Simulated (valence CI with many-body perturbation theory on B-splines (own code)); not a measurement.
# E1 line list for Cn⁷⁺

Level of theory: valence CI with perturbative core correlation (CI+MBPT): five valence electrons over a frozen Dirac-Fock core [Rn] 5f14, radial functions for each j: 7 s, 7 p, 8 d, 6 f, 4 g, 1 h, with the one-electron correlation potential Σ1, the two-electron term Σ2, the three-electron term Σ3, Breit, model QED; selected CI, second order for the rest, scaled by the run's own slope (own B-spline code, finite nucleus).

No measured spectrum was set against this ion. As an estimate, terms of the open shell hold to 2 to 4 % of their energy, and close levels can change places; different configurations can be misplaced against each other by 1,000 to 8,000 cm⁻¹. Among the levels kept, up to 1600 cm⁻¹ of a level comes from second order outside the variational space, and about a tenth of that is noise between levels of different J, which matters for small intervals. The list stops below the first excitations out of the core. The start configuration was taken from a lighter ion of the sequence.

Lines 1 to 50 of 600 in falling wavelength, among levels below 297310 cm⁻¹, chosen from the strongest by gf and those to the six lowest levels. Wavelengths and rates use the calculated energies, so an error of 2000 cm⁻¹ moves a line at 121.5 nm by 2.4 % and its rate by three times that or more. Electric multipoles are in the length gauge, E1 and E2 with the static RPA response of the core. Weak lines are less certain than strong ones. Lines between different terms over intervals too small for the method are left out, as are lines whose strength nearly cancels. Where a level lies close to another of its J and parity, the split of strength between their lines is uncertain. The highest levels of a list are the least certain.

Levels are named by their leading jj configuration (3d3/2^4 stands for four electrons in 3d with j = 3/2), which in mixed levels can hold well under half, so a name can repeat and another be missing. Letters in brackets count levels of one name in rising energy.

| λ vac (nm) | Upper | Lower | A (s⁻¹) | S (a.u.) with core polarisation | S without |
| --- | --- | --- | --- | --- | --- |
| 121.5 | (6d3/2^2 6d5/2 7s 7p1/2) J=7/2 | (6d3/2^2 6d5/2 7s^2) J=5/2 [a] | 1.13e+08 | 7.97e-01 | 1.09e+00 |
| 119.8 | (6d3/2^2 6d5/2^2 7p1/2) J=9/2 [a] | (6d3/2^2 6d5/2^2 7s) J=7/2 [c] | 7.31e+07 | 6.20e-01 | 8.33e-01 |
| 118.1 | (6d3/2^2 6d5/2^2 7p1/2) J=5/2 [a] | (6d3/2^2 6d5/2^2 7s) J=3/2 [c] | 4.61e+07 | 2.25e-01 | 3.03e-01 |
| 117.6 | (6d3/2^3 6d5/2 7p1/2) J=5/2 [a] | (6d3/2^3 6d5/2 7s) J=3/2 [b] | 1.70e+08 | 8.21e-01 | 1.11e+00 |
| 115.8 | (6d3/2^2 6d5/2^2 7p1/2) J=5/2 [g] | (6d3/2 6d5/2^3 7s) J=3/2 [c] | 1.56e+08 | 7.19e-01 | 9.82e-01 |
| 115.8 | (6d3/2^2 6d5/2^2 7p1/2) J=7/2 [a] | (6d3/2^2 6d5/2^2 7s) J=5/2 [c] | 3.52e+07 | 2.16e-01 | 2.92e-01 |
| 115.2 | (6d3/2^3 6d5/2 7p1/2) J=7/2 [a] | (6d3/2^3 6d5/2 7s) J=5/2 [b] | 1.64e+08 | 9.92e-01 | 1.34e+00 |
| 114.2 | (6d3/2^2 6d5/2^2 7p1/2) J=5/2 [c] | (6d3/2^2 6d5/2^2 7s) J=3/2 [d] | 1.04e+08 | 4.59e-01 | 6.20e-01 |
| 114.1 | (6d3/2^2 6d5/2^2 7p1/2) J=7/2 [a] | (6d3/2^2 6d5/2^2 7s) J=5/2 [b] | 1.05e+08 | 6.15e-01 | 8.31e-01 |
| 113.9 | (6d3/2 6d5/2^3 7p1/2) J=1/2 [a] | (6d3/2 6d5/2^3 7s) J=3/2 [c] | 1.79e+08 | 2.61e-01 | 3.54e-01 |
| 113.9 | (6d3/2^3 6d5/2 7p1/2) J=3/2 [a] | (6d3/2^3 6d5/2 7s) J=1/2 | 2.17e+08 | 6.32e-01 | 8.50e-01 |
| 113.7 | (6d3/2^2 6d5/2^2 7p1/2) J=7/2 [e] | (6d3/2^2 6d5/2^2 7s) J=7/2 [e] | 6.37e+07 | 3.70e-01 | 4.99e-01 |
| 113.4 | (6d3/2^3 6d5/2 7p1/2) J=3/2 [b] | (6d3/2^3 6d5/2 7s) J=3/2 [b] | 1.42e+08 | 4.10e-01 | 5.51e-01 |
| 112.9 | (6d3/2^2 6d5/2^2 7p1/2) J=5/2 [g] | (6d3/2 6d5/2^3 7s) J=3/2 [b] | 6.22e+07 | 2.65e-01 | 3.64e-01 |
| 112.7 | (6d3/2^2 6d5/2^2 7p1/2) J=5/2 [f] | (6d3/2 6d5/2^3 7s) J=3/2 [a] | 5.50e+07 | 2.33e-01 | 3.19e-01 |
| 112.3 | (6d3/2^2 6d5/2^2 7p1/2) J=11/2 [a] | (6d3/2^2 6d5/2^2 7s) J=9/2 [c] | 3.53e+07 | 2.97e-01 | 3.99e-01 |
| 112.3 | (6d3/2^2 6d5/2^2 7p1/2) J=9/2 [b] | (6d3/2^2 6d5/2^2 7s) J=7/2 [d] | 1.30e+08 | 9.05e-01 | 1.23e+00 |
| 112.3 | (6d3/2^2 6d5/2^2 7p1/2) J=3/2 [b] | (6d3/2^2 6d5/2^2 7s) J=1/2 [b] | 1.98e+08 | 5.52e-01 | 7.46e-01 |
| 112.0 | (6d3/2^2 6d5/2^2 7p1/2) J=9/2 [d] | (6d3/2^2 6d5/2^2 7s) J=7/2 [e] | 1.99e+08 | 1.38e+00 | 1.86e+00 |
| 111.9 | (6d3/2^2 6d5/2^2 7p1/2) J=7/2 [c] | (6d3/2^2 6d5/2^2 7s) J=5/2 [d] | 2.26e+08 | 1.25e+00 | 1.68e+00 |
| 111.8 | (6d3/2^2 6d5/2^2 7p1/2) J=1/2 [c] | (6d3/2 6d5/2^3 7s) J=1/2 [d] | 1.93e+08 | 2.67e-01 | 3.61e-01 |
| 111.8 | (6d3/2 6d5/2^3 7p1/2) J=3/2 [c] | (6d3/2 6d5/2^3 7s) J=1/2 [d] | 1.06e+08 | 2.93e-01 | 3.95e-01 |
| 110.6 | (6d3/2^3 6d5/2 7p1/2) J=9/2 | (6d3/2^3 6d5/2 7s) J=7/2 [b] | 3.16e+08 | 2.11e+00 | 2.84e+00 |
| 110.4 | (6d3/2^2 6d5/2^2 7p1/2) J=7/2 [a] | (6d3/2^2 6d5/2^2 7s) J=7/2 [b] | 5.21e+07 | 2.77e-01 | 3.76e-01 |
| 110.4 | (6d3/2^3 7s 7p1/2) J=3/2 [b] | (6d3/2 6d5/2^3 7s) J=3/2 [c] | 1.16e+08 | 3.07e-01 | 4.19e-01 |
| 109.3 | (6d3/2 6d5/2^3 7p1/2) J=5/2 [a] | (6d3/2 6d5/2^3 7s) J=7/2 [b] | 5.46e+07 | 2.11e-01 | 2.87e-01 |
| 109.3 | (6d3/2 6d5/2^3 7p1/2) J=7/2 [d] | (6d3/2 6d5/2^3 7s) J=5/2 [e] | 8.82e+07 | 4.55e-01 | 6.18e-01 |
| 109.1 | (6d3/2^2 6d5/2^2 7p1/2) J=3/2 [a] | (6d3/2^2 6d5/2^2 7s) J=3/2 [a] | 1.30e+08 | 3.33e-01 | 4.52e-01 |
| 109.1 | (6d3/2 6d5/2^3 7p1/2) J=7/2 [a] | (6d3/2 6d5/2^3 7s) J=7/2 [b] | 7.42e+07 | 3.80e-01 | 5.16e-01 |
| 109.0 | (6d3/2^3 6d5/2 7p3/2) J=9/2 [a] | (6d3/2 6d5/2^3 7s) J=7/2 [e] | 8.84e+07 | 5.65e-01 | 7.65e-01 |
| 108.9 | (6d3/2^2 6d5/2^2 7p1/2) J=7/2 [b] | (6d3/2^2 6d5/2^2 7s) J=9/2 [b] | 4.74e+07 | 2.41e-01 | 3.27e-01 |
| 108.8 | (6d3/2 6d5/2^3 7p1/2) J=5/2 [a] | (6d3/2 6d5/2^3 7s) J=5/2 [a] | 1.73e+08 | 6.60e-01 | 8.96e-01 |
| 108.8 | (6d3/2^2 6d5/2^2 7p1/2) J=5/2 [f] | (6d3/2^2 6d5/2^2 7s) J=3/2 [f] | 3.09e+08 | 1.18e+00 | 1.60e+00 |
| 108.6 | (6d3/2 6d5/2^3 7p1/2) J=7/2 [a] | (6d3/2 6d5/2^3 7s) J=5/2 [a] | 1.22e+08 | 6.19e-01 | 8.38e-01 |
| 108.6 | (6d3/2^2 6d5/2^2 7p1/2) J=9/2 [a] | (6d3/2^2 6d5/2^2 7s) J=7/2 [b] | 2.60e+08 | 1.64e+00 | 2.21e+00 |
| 108.5 | (6d3/2^2 6d5/2^2 7p1/2) J=11/2 [a] | (6d3/2^2 6d5/2^2 7s) J=9/2 [b] | 3.50e+08 | 2.65e+00 | 3.58e+00 |
| 108.4 | (6d3/2^2 6d5/2^2 7p1/2) J=13/2 | (6d3/2^2 6d5/2^2 7s) J=11/2 [b] | 5.05e+08 | 4.44e+00 | 6.00e+00 |
| 108.2 | (6d3/2 6d5/2^3 7p1/2) J=11/2 [a] | (6d3/2 6d5/2^3 7s) J=9/2 [b] | 3.55e+08 | 2.66e+00 | 3.60e+00 |
| 108.1 | (6d3/2^2 6d5/2^2 7p1/2) J=3/2 [c] | (6d3/2^2 6d5/2^2 7s) J=5/2 [d] | 1.36e+08 | 3.39e-01 | 4.57e-01 |
| 108.0 | (6d3/2^4 7p1/2) J=1/2 | (6d3/2^2 6d5/2^3) J=1/2 [a] | 2.71e+08 | 3.38e-01 | 4.55e-01 |
| 108.0 | (6d3/2^2 6d5/2^2 7p1/2) J=9/2 [b] | (6d3/2^2 6d5/2^2 7s) J=11/2 [b] | 3.68e+07 | 2.29e-01 | 3.10e-01 |
| 107.9 | (6d3/2 6d5/2^3 7p1/2) J=3/2 [c] | (6d3/2 6d5/2^3 7s) J=5/2 [e] | 8.68e+07 | 2.15e-01 | 2.93e-01 |
| 107.8 | (6d3/2^2 6d5/2^2 7p1/2) J=5/2 [a] | (6d3/2^2 6d5/2^2 7s) J=3/2 [a] | 1.68e+08 | 6.23e-01 | 8.43e-01 |
| 107.6 | (6d3/2^2 6d5/2^2 7p1/2) J=5/2 [d] | (6d3/2^2 6d5/2^2 7s) J=3/2 [e] | 1.05e+08 | 3.86e-01 | 5.23e-01 |
| 107.5 | (6d3/2^2 6d5/2^2 7p1/2) J=3/2 [b] | (6d3/2^2 6d5/2^2 7s) J=3/2 [c] | 1.23e+08 | 3.01e-01 | 4.09e-01 |
| 107.5 | (6d3/2^2 6d5/2^2 7p1/2) J=3/2 [b] | (6d3/2^2 6d5/2^2 7s) J=5/2 [c] | 8.66e+07 | 2.12e-01 | 2.90e-01 |
| 107.2 | (6d3/2^3 7s 7p1/2) J=1/2 | (6d3/2 6d5/2^3 7s) J=3/2 [a] | 3.36e+08 | 4.09e-01 | 5.57e-01 |
| 107.1 | (6d3/2^2 6d5/2^2 7p1/2) J=3/2 [c] | (6d3/2^2 6d5/2^2 7s) J=3/2 [d] | 1.66e+08 | 4.03e-01 | 5.44e-01 |
| 106.5 | (6d3/2 6d5/2^3 7p1/2) J=5/2 [b] | (6d3/2 6d5/2^3 7s) J=3/2 [c] | 7.58e+07 | 2.71e-01 | 3.67e-01 |
| 106.5 | (6d3/2^2 6d5/2^2 7p1/2) J=9/2 [c] | (6d3/2^2 6d5/2^2 7s) J=7/2 [d] | 3.27e+08 | 1.95e+00 | 2.63e+00 |

The run behind this took 16 min on one thread of Intel Xeon at 2.3 GHz. The host was shared, so the time is rough.
